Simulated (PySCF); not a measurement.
Compound: C6H9OP.
SMILES with atom numbers: `[CH:1]#[C:2][CH2:3][P@@:4]1(=[O:5])[CH2:6][C@H:7]1[CH3:8]`

NICS is the negative of the GIAO shielding at a point without a nucleus: at the ring centre (0) and 1 Å above and below it (1); zz is the component along the ring normal. Level: GIAO PBE0/pcSseg-1 (PySCF, non-relativistic, gas phase) on the GFN2-xTB geometry, one conformer.

Ring bond lengths (Å), with Mayer bond orders in brackets: P4–C6 1.812 (0.87), C6–C7 1.568 (0.87), C7–P4 1.812 (0.86).

Problem. Give the NICS values of each ring in ppm.

Solution. 
```json
{"ring": "P4–C6–C7", "type": "3-membered ring with P; formal bonds all single", "NICS(0)": "-22.4", "NICS(1), two faces": "-7.4 / -4.5", "NICS(1)zz, two faces": "-11.9 / -8.6", "rms pucker (Å)": "0.00", "centre to ring atoms, mean (Å)": "1.00"}
```

Problem. What can be read from them?

Solution. 
- P4–C6–C7: mean NICS(1)zz -10.3 ppm, shielded. P4, C6, C7 have four or more neighbours; no verdict on aromaticity is drawn. The two faces differ by 3.3 ppm, so no symmetry operation interchanges them. NICS(0) lies 16 ppm below the mean NICS(1).

Problem. How shielded are the nuclei of the rings and their hydrogens (means over atoms taken as equivalent)?

Solution. 
```
  atoms                     environment  σ isotropic (ppm)
     P4           phosphoryl phosphorus              379.7
     C6  sp3 carbon bound to phosphorus              164.1
     C7  sp3 carbon bound to phosphorus              164.2
H on C6              methylene hydrogen              29.77
H on C6              methylene hydrogen              31.34
H on C7                methine hydrogen              29.69
```

Shape of the structure used: `[CH:1]#[C:2][CH2:3][P@@:4]1(=[O:5])[CH2:6][C@H:7]1[CH3:8]`: C2–C3–P4–O5 71°.

Time and hardware: the PBE0/pcSseg-1 NMR shielding run behind this (17 atoms in its input) took 2.4 min of wall time on one thread of Intel Xeon at 2.5 GHz, with a peak memory of 0.84 GiB. The host was shared with other jobs, which can slow a run.
